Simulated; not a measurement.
closo-2,3-C2B3 (C₂H₅B₃). The state is a singlet with charge 0. Geometry PBE0-D4/def2-SVP; atoms count from 1.

```xyz
10

C    -0.588   -0.381    0.556
C    -0.211    0.568   -0.657
B    -0.137   -0.964   -0.796
B     0.175    0.973    0.816
B     1.053   -0.221    0.154
H    -1.446   -0.695    1.150
H    -0.667    1.266   -1.359
H    -0.386   -1.842   -1.560
H     0.033    1.926    1.516
H     2.173   -0.631    0.181
```

(1) Estimate the Mulliken populations from the PBE0/def2-TZVP orbitals of the program.

(2) And the Mayer bond orders between bonded heavy atoms (over 0.3)?

Answers

(1) 
| atom | charge (e) |
| --- | --- |
| C1 | -0.20 |
| C2 | -0.20 |
| B3 | 0.00 |
| B4 | -0.02 |
| B5 | -0.15 |
| H6 | 0.17 |
| H7 | 0.17 |
| H8 | 0.08 |
| H9 | 0.07 |
| H10 | 0.09 |
Mulliken values and Mayer orders depend strongly on the basis.

(2) C1–C2 0.78 (1.59 Å); C1–B3 0.90 (1.54 Å); C1–B4 0.81 (1.58 Å); C1–B5 0.54 (1.70 Å); C2–B3 0.90 (1.54 Å); C2–B4 0.81 (1.58 Å); C2–B5 0.54 (1.70 Å); B3–B5 0.71 (1.69 Å); B4–B5 0.89 (1.62 Å).
